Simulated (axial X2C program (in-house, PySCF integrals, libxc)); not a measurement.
# Which molecule gave these maps?

PBE0 fields computed with an in-house all-electron X2C program for linear molecules (integrals from PySCF), with spin–orbit coupling in a model world with the speed of light multiplied by 2, near the equilibrium distance, one atom at z = 0.

The maps cover the half plane through the axis: z from -2.4 to 4.8 Å along the bond, ρ from 0.15 to 2.25 Å away from it (steps of 0.3 Å, the bottom row nearest the axis).

log10 of the density in e/bohr³:

digits 0 to 9 span -5.17 to 1.98 evenly
```
1122233333333222222111000
1222333444333333322221100
1223344444444333333322110
2233445555544444444332210
2234455555554444544433211
2334455666555555665443211
2334556777655556776543221
2344567898765567887543321
```

Electron localisation function (collinear form, no current term, damped to 0 at low density):

digits 0 to 9 span 0.00 to 1.00 evenly
```
0000134554321000000000000
0001356777532111100000000
0012567888753221110000000
0014678888764332111000000
0024677555665431111000000
0025653332255411221000000
0035533667325314663100000
0135526242624227256100000
```

**Question.** Which molecule is it?
A. ReH
B. ZnAt⁺
C. NaHf
D. RhAt

**Answer.** B. ZnAt⁺, with At at z = 0 and Zn at z = 2.501 Å, state Ω = 0 (closed shell), basis At dyall-v2z [9s11p9d5f], Zn dyall-v2z [7s7p4d2f] (cores contracted in-house). The state is a single determinant with fixed occupations, the lowest that a limited PBE0 search found.

Time and hardware: the run behind this (2 atoms in its input) took 10 s on one thread of Arm Neoverse N1. The host was shared, so the time is rough.
